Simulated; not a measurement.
Results of a calculation; reference values are marked as such.
All-electron atom: U IV in [Rn] 5f2.5 7p0.5 (fractional occupations, a model configuration). Code: a radial shooting solver on a logarithmic mesh with Libxc functionals. Model: scalar-relativistic Kohn-Sham, SCAN, spin-polarised, spherical densities, finite nucleus; open shells are filled with parallel spins first (spin-orbit coupling, left out, can overturn this in heavy ions); meta-GGA in the generalised Kohn-Sham scheme; Fermi nuclear charge, rms radius 5.8571 fm.

Radial electron density D(r) = 4 pi r^2 rho(r):

```
   r/bohr * D(r) (the largest magnitude, 180, reaches the edge; | marks zero)
0.0008803 |     *
 0.001212 |        *
 0.001656 |            *
 0.002281 |                 *
 0.003141 |                        *
 0.004326 |                               *
 0.005957 |                                     *
 0.008138 |                                        *
  0.01121 |                                      *
  0.01543 |                                   *
  0.02125 |                                    *
  0.02927 |                                              *
  0.03999 |                                                      *
  0.05507 |                                                 *
  0.07583 |                                           *
   0.1044 |                                                  *
   0.1438 |                                               *
   0.1965 |                                *
   0.2706 |                                    *
   0.3726 |                             *
   0.5131 |              *
   0.7067 |          *
   0.9732 |      *
    1.329 |   *
    1.831 | *
    2.521 |*
    3.472 *
    4.782 *
    6.533 *
    8.996 *
```

D(r) has 4 maxima, at r = 0.00861, 0.0423, 0.119, 0.293 bohr, and minima at 0.0173, 0.0746, 0.209 bohr, inside which lie 1.84, 10.82, 30.17 electrons.

Timing: the run behind this needed 0.38 s of wall time on one thread (processor not recorded).
